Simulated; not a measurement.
`[SiH3]N[SiH2][GaH2]`. The species carries charge 0 and has multiplicity 1.

```csv
atom,x (Å),y (Å),z (Å)
Si1,0.4830,-1.3607,0.7676
N2,-0.6793,-0.1669,1.1363
Si3,-0.9928,1.1895,0.0720
Ga4,0.6467,0.7551,-1.6539
H5,1.1746,-0.8857,-0.4969
H6,1.5501,-1.5165,1.7898
H7,-0.0666,-2.7040,0.4480
H8,-1.2172,-0.2617,1.9863
H9,-0.8248,2.4693,0.8226
H10,-2.4183,1.1751,-0.3731
H11,0.2674,-0.0966,-2.9202
H12,2.0773,1.4033,-1.5784
```

Problem. List the harmonic frequencies (cm⁻¹, unscaled) at PBE0-D4/def2-TZVP. (Best estimate.)

Solution. The program gave: 20, 74, 134, 280, 306, 351, 359, 374, 530, 569, 637, 693, 699, 711, 747, 872, 881, 943, 976, 989, 1024, 1180, 1948, 1952, 2054, 2176, 2181, 2222, 2225, 3600.

Problem. Is this a minimum?

Solution. Yes, all 30 modes are real.

Problem. Give the ideal-gas thermochemistry at 298.15 K and 1 bar (rigid rotor, harmonic oscillator; point group C1, symmetry number 1).

Solution. Zero-point energy 189.6 kJ/mol; H(298) − E = 214.0 kJ/mol; entropy 386.1 J/(mol·K), of which translation 171.2, rotation 117.9, vibration 97.1; G(298) − E = 98.9 kJ/mol. Modes under 100 cm⁻¹ are hindered rotations or soft bends, so the harmonic entropy is rough.

Problem. Rotational constants (cm⁻¹)?

Solution. 0.1184, 0.05729, 0.04037.

Wall-clock times of runs on this molecule (12 atoms): PBE0-D4/def2-TZVP relaxation, 2.3 min; PBE0-D4/def2-TZVP vibrational analysis, 4 min. They ran on 4 threads of Arm Neoverse V1. The hosts were shared with other jobs. The program was a development build.
